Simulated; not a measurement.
Input (CCSD(T)/STO-3G):

Input:
```yaml
crystal:
  periodic: [false, false, false]
  atoms:
    - {symbol: C, position_ang: [2.37374542, -0.43558128, -0.51488565]}
    - {symbol: C, position_ang: [1.54771850, -0.30890128, 0.72797045]}
    - {symbol: C, position_ang: [0.24263927, -0.06408444, 0.81699341]}
    - {symbol: C, position_ang: [-0.74107523, 0.14853751, -0.29812615]}
    - {symbol: C, position_ang: [-1.36562067, 1.54618005, -0.20085044]}
    - {symbol: C, position_ang: [-1.82633131, -0.93515893, -0.26760860]}
    - {symbol: H, position_ang: [1.79183517, -0.30308973, -1.42549594]}
    - {symbol: H, position_ang: [3.17966101, 0.30418967, -0.52028920]}
    - {symbol: H, position_ang: [2.85260631, -1.41806762, -0.56200635]}
    - {symbol: H, position_ang: [2.09629166, -0.43534193, 1.65737021]}
    - {symbol: H, position_ang: [-0.19155265, -0.00611147, 1.81331768]}
    - {symbol: H, position_ang: [-0.22262041, 0.07806496, -1.25689449]}
    - {symbol: H, position_ang: [-2.08724085, 1.70763570, -1.00476117]}
    - {symbol: H, position_ang: [-1.89124772, 1.66869321, 0.74988160]}
    - {symbol: H, position_ang: [-0.60227793, 2.32311795, -0.26316869]}
    - {symbol: H, position_ang: [-2.55025129, -0.78477525, -1.07161268]}
    - {symbol: H, position_ang: [-1.39185176, -1.92976585, -0.37795084]}
    - {symbol: H, position_ang: [-2.36980760, -0.91049919, 0.68065155]}
basis:
  gaussian:
    orbitals: STO-3G
magnetization: {spin_polarized: false}
correlation: {method: ccsd_t, electrons: outside_noble_gas}
```

Output:

```
Functional definition: HF
integrals: 0.01 GiB planned
590 factors; integrals over basis functions are off by at most 4.3e-5 eV
0.11 GiB of device memory are held for the factors and their scratch space
mean field: 0.14 GiB planned
mean field evaluation 1: about -6295.3204 eV, gradient 1.6e1 eV
mean field evaluation 2: about -6295.6882 eV, gradient 1.6e1 eV
mean field evaluation 4: about -6296.7551 eV, gradient 7.5e-1 eV
mean field evaluation 8: about -6296.7562 eV, gradient 1.8e-6 eV
mean field -6296.75622856 eV, -231.4015233048 hartree, gradient 6.9e-7 eV, S^2 0.000000; 0 other end points of the search recorded, 0 dependent functions left out; unrestricted orbitals would lower it
mean field evaluation 16: about -6296.4610 eV, gradient 2.1e0 eV
6 core orbitals not correlated
reference -6296.75622856 eV, -231.4015233048 hartree; 18, 18 occupied and 18, 18 virtual orbitals, 590 factors
second order -8.88281751 eV of doubles, -0.00000000 eV of singles
coupled cluster: 0.14 GiB planned
cycle   1  -10.65189224 eV  change    -1.8e0 eV  update   9.6e-2
cycle   2  -11.51299672 eV  change   -8.6e-1 eV  update   3.9e-2
cycle   3  -11.58400793 eV  change   -7.1e-2 eV  update   9.5e-3
cycle   4  -11.59375136 eV  change   -9.7e-3 eV  update   3.2e-3
cycle   5  -11.59158563 eV  change    2.2e-3 eV  update   7.2e-4
cycle   6  -11.59115028 eV  change    4.4e-4 eV  update   2.0e-4
cycle   7  -11.59108856 eV  change    6.2e-5 eV  update   7.6e-5
cycle   8  -11.59107723 eV  change    1.1e-5 eV  update   1.6e-5
coupled cluster: 0.14 GiB planned
perturbative correction -0.08008621 eV, -0.0029431141 hartree
Total energy: -6308.42739201 eV, -231.8304306505 hartree
```
